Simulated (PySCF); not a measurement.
These 2 structures share the formula C2H11NSi3. Method used: PySCF 2.14.0, PBE0-D3(BJ)/def2-SVP geometry optimisation, gas phase. One conformer each; no zero-point energy, no entropy. No frequencies were run at this level. Point groups hold within 0.08 Å.

Question: Rank from lowest to highest electronic energy at this level (kcal/mol).
A. `[SiH3:1][NH:2][SiH:3]1[CH2:4][SiH2:5][CH2:6]1` with Si1–N2–Si3–C4 -28°
B. `[CH3:1]/[N:2]=[CH:3]/[SiH:4]([SiH3:5])[SiH3:6]` with N2–C3–Si4–Si5 -8°

Answer: A (0.0), B (55.7).

As drawn, the lower has a four-membered ring and an N–H bond, which the higher lacks; the higher has a C=N bond and an Si–Si bond, which the lower lacks.

| SMILES | E (Eh) | E rel (kcal/mol) | dipole (D) | point group | A, B, C (MHz) |
| --- | --- | --- | --- | --- | --- |
| [SiH3]N[SiH]1C[SiH2]C1 | -1005.22066 | 0.0 | 1.12 | C1 | 3144, 1130, 1034 |
| C/N=C/[SiH]([SiH3])[SiH3] | -1005.13194 | 55.7 | 1.84 | C1 | 1901, 1115, 793.6 |

Question: How do the relative energies change in single points at PBE0/pcSseg-1 (no added dispersion term) on the same geometries?

Answer: 
| SMILES | PBE0-D3(BJ)/def2-SVP (kcal/mol) | PBE0/pcSseg-1 (kcal/mol) | shift |
| --- | --- | --- | --- |
| [SiH3]N[SiH]1C[SiH2]C1 | 0.0 | 0.0 | 0.0 |
| C/N=C/[SiH]([SiH3])[SiH3] | 55.7 | 54.3 | -1.4 |

Each column counts from its own lowest isomer. The order is unchanged; the largest shift is 1.4 kcal/mol.

Wall-clock times with 17 atoms in the input: PBE0/pcSseg-1 NMR shielding (2 runs), 24 to 45 s each; PBE0-D3(BJ)/def2-SVP geometry optimisation (2 runs), 4.2 to 4.3 min each. They ran on one thread of Arm Neoverse N1 (where recorded). This isn't a like-for-like benchmark. Some hosts were shared with other jobs.
